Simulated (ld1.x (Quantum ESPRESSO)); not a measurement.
Pseudopotential generation for Po (Z = 84): ultrasoft, LDA (PZ), scalar-relativistic.

```json
{
 "Element": "Po",
 "Generator": "ld1.x (Quantum ESPRESSO) 7.5",
 "Type": "ultrasoft",
 "Functional": "LDA (PZ)",
 "Relativity": "scalar-relativistic",
 "Frozen core": "[Xe] 4f14",
 "Valence charge": "16",
 "Reference configuration": "5d10 6s1.75 6p4.25",
 "Partial waves": "6s (bound): rcut 1.60, rcutus 1.80 bohr; 6s channel at -0.75 Ry: rcut 1.60, rcutus 1.80 bohr; 6p (bound): rcut 1.20, rcutus 1.25 bohr; 6p channel at 0.45 Ry: rcut 1.20, rcutus 1.25 bohr; 5d (bound): rcut 0.90, rcutus 1.25 bohr; 5d channel at -1.8 Ry: rcut 0.90, rcutus 1.25 bohr",
 "Local potential": "all-electron potential smoothed inside 0.95 bohr (lloc = -1)",
 "Core correction": "Bessel-smoothed model core inside 1.15 bohr",
 "Augmentation charge": "PSQ, inside the norm-conserving radii"
}
```

All-electron outer shells of the reference configuration (LDA (PZ), scalar-relativistic, ld1.x):

```json
{"shell": "5s", "level (eV)": "-172.56", "outermost node (bohr)": "0.43", "outermost maximum (bohr)": "0.76"}
{"shell": "5p", "level (eV)": "-106.70", "outermost node (bohr)": "0.47", "outermost maximum (bohr)": "0.83"}
{"shell": "5d", "level (eV)": "-33.73", "outermost node (bohr)": "0.50", "outermost maximum (bohr)": "0.99"}
{"shell": "6s", "level (eV)": "-17.45", "outermost node (bohr)": "0.96", "outermost maximum (bohr)": "1.79"}
{"shell": "6p", "level (eV)": "-5.98", "outermost node (bohr)": "1.11", "outermost maximum (bohr)": "2.30"}
```

Q: Is a potential produced?

A: No. ld1.x (Quantum ESPRESSO) 7.5 stopped with "run_pseudo: Errors in PS-KS equation": the pseudo-atom solver did not find the valence states with the expected number of nodes, which is the usual sign of a ghost state. Before that it printed "Warning: n=2, l=1 expected 0 nodes, found 1".

Timing: the calculation behind this lasted 0.72 s of wall time on one thread (processor not recorded).
